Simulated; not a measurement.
def2 core potentials replace the inner electrons of Sn.

Cartesian coordinates (Å):
```xyz
122

Sn     3.4031    -0.3086    -0.1655
Sn     1.7596     2.5255     0.2070
Sn    -1.4973     2.5359    -0.2559
Sn    -3.1430    -0.2954     0.1117
Sn    -1.4977    -3.1300    -0.2636
Sn     1.7572    -3.1374     0.2046
O      2.6916     1.0513     1.3476
O     -0.0269     2.6273     1.2983
O     -2.3458     1.2785     1.2437
O     -2.3451    -1.8524     1.2399
O     -0.0306    -3.2033     1.2891
O      2.6780    -1.6402     1.3455
Sn     2.0388    -0.2943     2.9065
Sn    -0.9207     1.4128     2.8543
Sn    -0.9187    -1.9915     2.8426
O      0.0862    -0.2878     2.0535
O      0.9576     1.2830     3.9689
O     -1.8887    -0.2946     3.8430
O      0.9618    -1.8676     3.9704
O      2.6017     1.2528    -1.2941
O      0.2853     2.5987    -1.3431
O     -2.4190     1.0423    -1.3959
O     -2.4292    -1.6449    -1.4033
O      0.2868    -3.2306    -1.3525
O      2.6086    -1.8815    -1.2960
Sn     1.1788     1.3938    -2.8987
Sn    -1.7784    -0.2997    -2.9571
Sn     1.1805    -2.0128    -2.9114
O      0.1781    -0.3167    -2.1100
O     -0.7100     1.2994    -4.0063
O     -0.6966    -1.8670    -4.0252
O      2.1543    -0.3010    -3.8867
C      5.5617    -0.2087    -0.2116
C      6.0769     1.1418     0.2792
H      5.8413    -0.4225    -1.2625
H      5.9077    -1.0571     0.4123
H      7.1855     1.1644     0.2391
H      5.7096     1.9778    -0.3497
H      5.7778     1.3487     1.3260
C      2.7625     4.4389     0.2920
C      1.8947     5.5617    -0.2715
H      3.7066     4.2980    -0.2719
H      3.0269     4.5924     1.3574
H      2.4346     6.5293    -0.2140
H      1.6298     5.3916    -1.3340
H      0.9499     5.6794     0.2968
C     -2.5626     4.3787    -0.6371
C     -2.6638     4.6537    -2.1357
H     -2.0104     5.1686    -0.0903
H     -3.5531     4.2597    -0.1545
H     -3.2153     5.5992    -2.3172
H     -1.6655     4.7613    -2.6062
H     -3.2093     3.8491    -2.6695
C     -5.3013    -0.1971     0.1650
C     -5.8245     1.1371    -0.3609
H     -5.5739    -0.3803     1.2235
H     -5.6496    -1.0649    -0.4305
H     -6.9327     1.1591    -0.3117
H     -5.4535     1.9921     0.2398
H     -5.5357     1.3140    -1.4161
C     -2.7026    -4.9227    -0.3560
C     -4.1836    -4.6046    -0.1639
H     -2.2957    -5.5852     0.4342
H     -2.4821    -5.3903    -1.3363
H     -4.7844    -5.5366    -0.2014
H     -4.3803    -4.1213     0.8141
H     -4.5671    -3.9318    -0.9570
C      2.8118    -4.9829     0.5990
C      2.8711    -5.2600     2.0994
H      3.8138    -4.8629     0.1417
H      2.2710    -5.7684     0.0351
H      3.4127    -6.2086     2.2943
H      3.4074    -4.4579     2.6462
H      1.8587    -5.3623     2.5402
C      3.8681    -0.2558     4.0786
C      4.2980     1.1508     4.4793
H      4.6130    -0.7604     3.4312
H      3.6809    -0.9083     4.9546
H      5.2747     1.1270     5.0061
H      4.4126     1.8147     3.5984
H      3.5752     1.6215     5.1765
C     -1.8645     2.9868     4.0219
C     -2.4238     4.1172     3.1665
H     -1.0905     3.3333     4.7357
H     -2.6529     2.4672     4.6022
H     -2.8973     4.8921     3.8044
H     -1.6306     4.6158     2.5741
H     -3.2006     3.7499     2.4662
C     -1.8029    -3.5904     4.0178
C     -2.1179    -3.1924     5.4554
H     -1.0721    -4.4223     3.9513
H     -2.7073    -3.8868     3.4487
H     -2.5164    -4.0583     6.0241
H     -1.2167    -2.8369     5.9968
H     -2.8892    -2.3967     5.5030
H      1.4185     2.0818     4.2877
H     -1.8653    -0.3035     4.8201
H      1.4212    -2.6727     4.2767
C      2.0859     3.0192    -4.0204
C      1.0964     4.1030    -4.4310
H      2.5917     2.5504    -4.8877
H      2.8765     3.3958    -3.3407
H      1.6187     4.9398    -4.9398
H      0.3368     3.7227    -5.1439
H      0.5656     4.5292    -3.5551
C     -3.5961    -0.2556    -4.1468
C     -4.0690     1.1572    -4.4702
H     -4.3315    -0.8232    -3.5421
H     -3.3757    -0.8466    -5.0580
H     -5.0305     1.1325    -5.0240
H     -4.2298     1.7583    -3.5520
H     -3.3461     1.6982    -5.1141
C      2.1235    -3.5889    -4.0767
C      2.6872    -4.7156    -3.2194
H      2.9091    -3.0701    -4.6615
H      1.3472    -3.9392    -4.7862
H      3.1612    -5.4903    -3.8573
H      3.4648    -4.3451    -2.5217
H      1.8961    -5.2151    -2.6253
H     -1.1810     2.1328    -4.1975
H     -1.1427    -2.6348    -4.4298
H      2.1910    -0.2950    -4.8630
```
Charge +2, spin multiplicity 1.

Q: Give the total energy, LUMO and HOMO at the level PBE-D3(BJ)/def2-SVP run with an electronic-structure code.

A: 
```yaml
total_energy: -136773.67 eV
LUMO: -7.23 eV
HOMO: -10.43 eV
```
